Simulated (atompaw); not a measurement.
Building the PAW (atompaw) potential for europium (Eu) (PBE, scalar-relativistic).

- Element: Eu (Z = 63)
- Generator: atompaw 4.2.0.5
- Type: PAW
- Functional: PBE
- Relativity: scalar-relativistic
- Frozen core: [Kr] 4d10 4f6
- Valence charge: 11
- Reference configuration: 5s2 5p6 5d1.5 6s1.5 6p0
- Partial waves: 5s (bound): rc 1.90 bohr; 6s (bound): rc 2.50 bohr; 5p (bound): rc 2.45 bohr; 6p (bound, empty): rc 2.15 bohr; 5d (bound): rc 2.50 bohr; 5d channel at 1.85 Ry: rc 2.50 bohr
- Local potential: troulliermartins scheme with l = 3 at 1 Ry, radius 2.25 bohr
- Core correction: smooth core density matched at 2.25 bohr
- Augmentation charge: gaussian compensation charge, radius 2.25 bohr; PAW radius 2.50 bohr; waves and projectors: custom rrkj gramschmidtortho

All-electron outer shells of the reference configuration (PBE, scalar-relativistic, ld1.x):

```json
{"shell": "4d", "level (eV)": "-140.79", "outermost node (bohr)": "0.27", "outermost maximum (bohr)": "0.57"}
{"shell": "5s", "level (eV)": "-47.42", "outermost node (bohr)": "0.67", "outermost maximum (bohr)": "1.21"}
{"shell": "5p", "level (eV)": "-25.89", "outermost node (bohr)": "0.72", "outermost maximum (bohr)": "1.38"}
{"shell": "4f", "level (eV)": "-7.57", "outermost node (bohr)": "–", "outermost maximum (bohr)": "0.59"}
{"shell": "6s", "level (eV)": "-3.80", "outermost node (bohr)": "1.64", "outermost maximum (bohr)": "3.47"}
{"shell": "5d", "level (eV)": "-2.19", "outermost node (bohr)": "0.81", "outermost maximum (bohr)": "2.00"}
{"shell": "6p", "level (eV)": "-1.21", "outermost node (bohr)": "1.97", "outermost maximum (bohr)": "4.74"}
```

Question: Is a potential produced?

Answer: No. atompaw 4.2.0.5 stopped with "atompaw: The overlap operator has at least one negative eigenvalue!": the overlap operator built from these waves and projectors is not positive definite.

The atompaw run behind this lasted 13 s of wall time on one thread (processor not recorded).
